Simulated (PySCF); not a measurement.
Molecule: 2-bromo-1-fluorobenzene, C6H4BrF.

Geometry (Å), atoms numbered from 1 in this order:
```xyz
12

F     0.393   -2.740    0.305
C    -0.266   -1.604    0.127
C    -1.651   -1.629    0.017
C    -2.348   -0.438   -0.166
C    -1.658    0.772   -0.240
C    -0.269    0.791   -0.132
C     0.434   -0.398    0.052
Br    2.306   -0.404    0.201
H    -2.160   -2.593    0.079
H    -3.436   -0.457   -0.251
H    -2.200    1.709   -0.381
H     0.284    1.731   -0.187
```

Geometry PBE0-D3(BJ)/def2-SVP throughout; GIAO in PySCF, gas phase, one conformer, non-relativistic; equivalent atoms averaged; basis pcSseg-1.

Problem. How do the absolute shieldings σ depend on the functional? (a selection of nuclei; ppm; last column core-seconds on shared hosts with different chips, so compare them loosely)

Solution. 
```tsv
functional	kind	C2	C6	C4	C5	C7	C3	H10	H9	H11	core-s
HF	Hartree–Fock	23.6	47.1	52.5	60.5	64.6	68.0	24.10	24.26	24.38	20
BP86	GGA	13.0	42.2	49.2	53.1	51.2	60.7	24.12	24.25	24.27	59
KT3	GGA	25.8	54.1	61.1	64.7	64.0	72.0	24.34	24.45	24.48	31
B3LYP	global hybrid	9.7	38.4	45.2	49.6	48.1	57.4	24.20	24.31	24.36	46
PBE0	global hybrid	16.7	44.2	50.5	55.2	55.8	62.8	23.93	24.06	24.09	31
BHandHLYP	global hybrid	14.1	40.8	47.0	52.5	53.2	60.2	24.08	24.19	24.27	42
CAM-B3LYP	range-separated hybrid	10.0	38.3	44.6	49.9	50.5	57.6	24.01	24.13	24.19	56
wB97X-D	range-separated hybrid	15.3	42.8	48.9	54.3	56.1	61.9	24.00	24.14	24.19	55
LC-wPBE	range-separated hybrid	15.1	42.4	47.8	54.5	58.7	61.7	23.78	23.96	24.00	47
```

Problem. Which nucleus among those listed moves most, in ppm?

Solution. C7 (aromatic carbon bearing bromine): from 48.1 ppm with B3LYP to 64.6 ppm with HF. The smallest spread is 0.48 ppm, at H11. Proton shifts span only some 12 ppm, so a few tenths of a ppm matter as much there as several ppm in carbon.

Relativistic effects, spin–orbit coupling among them, are left out; they matter for Br and for the light atoms bonded to it.
